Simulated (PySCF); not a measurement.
Gas-phase reaction: Br2 + 2 CF4 = 2 CF3Br + 2 F

Energies from PySCF (xtb for GFN2), thermal terms from the rigid-rotor harmonic-oscillator model, ideal gas at 1 bar. † marks an energy on the PBE0/def2-TZVP geometry and frequencies; other levels use their own. MP2 and CCSD(T) freeze the core. Open shells (unrestricted): F (multiplicity 2, electronic degeneracy 6); the rest are closed-shell singlets. GFN2 has no spin-polarisation term. Spin-orbit splitting is ignored; it lowers the true energy and changes the entropy of F. Br: all electrons, no relativistic terms. MP2 isn't extrapolated to the basis-set limit; its ΔH°(298 K) is 713.3 kJ in def2-SVP and 708.5 kJ in def2-TZVPP. CCSD(T) isn't extrapolated to the basis-set limit; its ΔH°(298 K) is 677.2 kJ in def2-SVP and 670.8 kJ in def2-TZVPP. The harmonic model lacks anharmonicity and excited electronic states, which grow with temperature; levels with a mode under 35 cm⁻¹ are left out.

ΔH° and ΔS° at 298 K: CCSD(T)/def2-SVP† 677 kJ, 148 J/K; GFN2-xTB 699 kJ, 149 J/K; MP2/def2-SVP† 713 kJ, 148 J/K; PBE/def2-SVP 754 kJ, 148 J/K.

Question: With the heat capacities included, give log10 K (1 bar) at 500, 600, 1600, 1800, 2500 K from CCSD(T)/def2-SVP†, GFN2-xTB, MP2/def2-SVP†, PBE/def2-SVP.

Answer: 
```csv
T (K),CCSD(T)/def2-SVP†,GFN2-xTB,MP2/def2-SVP†,PBE/def2-SVP
500,-62.9,-65.1,-66.7,-70.9
600,-51.0,-52.8,-54.2,-57.7
1600,-13.7,-14.4,-14.9,-16.2
1800,-11.2,-11.8,-12.3,-13.5
2500,-5.6,-6.0,-6.3,-7.2
```
